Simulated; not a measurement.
Computed with an electronic-structure code on PBE0-D4/def2-TZVP structures; ΔE is electronic, products minus reactants. CCSD(T)/CBS is the MP2 limit (def2-TZVPP, def2-QZVPP) plus CCSD(T) − MP2 in def2-TZVPP, frozen cores. This one scheme is used for every species. DFT in def2-TZVPP. B3LYP here is the variant with VWN-RPA as its local correlation; programs differ in this. Each species was taken in one conformer, which may not be the lowest.

Consider the formal exchange of groups at the Si–C bond: `FC[SiH2]S` + `OCF` → `OC(F)[SiH2]S` + fluoromethane.

Q: Is it downhill or uphill in electronic energy at CCSD(T)/CBS, and by how much? (An estimate is asked.)

A: The calculation gave: Nearly level: ΔE = +1.8 kJ/mol.

Q: What do these levels give: B2PLYP, r2SCAN, B3LYP, CCSD(T)/def2-TZVPP, MP2/CBS(def2), CCSD/CBS(def2)? (An estimate is asked.)

A: Computed: B2PLYP 3.3, r2SCAN -0.2, B3LYP 4.1, CCSD(T)/def2-TZVPP 2.6, MP2/CBS(def2) 1.3, CCSD/CBS(def2) 4.4 kJ/mol.

Largest T1 diagnostic among the species: 0.012.

In def2-TZVPP, CCSD(T) changes the Hartree–Fock value by −12.0 kJ/mol (the triples alone add −2.7 kJ/mol) and MP2 changes it by −12.4 kJ/mol. From PBE to PBE0 (25 % exact exchange), in def2-TZVPP and without D4, ΔE moves by +3.6 kJ/mol. The D4 term adds −4.1 kJ/mol with B3LYP and −2.2 kJ/mol with PBE0; it sums over pairs of atoms, weighted by their polarisabilities, and B3LYP, whose exchange is more repulsive, gets the larger term.

Wall-clock times of runs on species here (5 to 10 atoms): PBE0-D4/def2-TZVPP single point (4 runs), 0.55 to 3.2 s each; MP2/def2-QZVPP single point (3 runs), 4.3 to 19 s each; PBE0-D4/def2-TZVP relaxation (4 runs), 4.2 to 30 s each; CCSD(T)/def2-TZVPP single point (4 runs), 1.5 s to 2.1 min each. They ran on 2 to 4 threads of Arm Neoverse V2 (where recorded). Some hosts were shared with other jobs. The program was a development build.
